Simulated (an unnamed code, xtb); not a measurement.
One start relaxed at several levels (xtb for GFN2-xTB, else the unnamed code in def2-TZVP; the unnamed code runs restricted): C2H12Si3 (intended: SMILES C[SiH2]C([SiH3])[SiH3]), positions of C3 and Si4 exchanged.

```xyz
17

C      0.8448     1.2844    -1.9918
Si    -0.3833     1.0864    -0.5986
C     -1.6804    -0.8777     1.3405
Si    -0.3101    -0.6500     0.0922
Si     1.3384    -0.9436     0.9230
H      0.6506     0.5152    -2.7669
H      0.7359     2.2944    -2.4371
H      1.8757     1.1648    -1.6008
H     -1.7338     1.3389    -1.1225
H     -0.0880     2.0591     0.4641
H     -0.4428    -1.3801    -0.7322
H     -2.9795    -0.6586     0.6874
H     -1.6310    -2.2453     1.8786
H     -1.5146     0.0873     2.4379
H      1.3581    -2.2930     1.5068
H      2.4198    -0.8346    -0.0667
H      1.5405     0.0524     1.9859
```
Charge 0, spin multiplicity 1.

Bonds are judged by distance (1.2 times the sum of covalent radii, 1.32 for bridging hydrogen, 1.5 where pieces are held stiffly; atoms across a flat four-ring of two O, N, S or halogen bridges, and doubly bridged s-block atoms, are not joined).

```csv
level,first stationary point,lowering from it (kcal/mol),final structure,point group,C–Si bonds (Å),Si–Si bonds (Å),C–H bonds (Å),lowest mode (cm⁻¹),"rough cost (core-s, shared machine)"
GFN2-xTB,very flat minimum (lowest mode 18 cm⁻¹; its symmetry is not resolved),0.0,C[SiH2][Si@H](C)[SiH3],C1,1.900 to 1.909,2.325 to 2.329,1.086 to 1.087,18,-
PBE,minimum,0.0,C[SiH2][Si@H](C)[SiH3],C1,1.890 to 1.898,2.353 to 2.356,1.099,38,600
PBE0,minimum,0.0,C[SiH2][Si@H](C)[SiH3],C1,1.878 to 1.886,2.344 to 2.347,1.092,38,1000
```

GFN2-xTB: Another start of this set ends 11.4 kcal/mol lower at this level (the intended structure, SMILES C[SiH2]C([SiH3])[SiH3]; C1).
PBE: The intended structure (SMILES C[SiH2]C([SiH3])[SiH3]) lies 4.01 kcal/mol higher at this level.
PBE0: The intended structure (SMILES C[SiH2]C([SiH3])[SiH3]) lies 1.91 kcal/mol higher at this level.
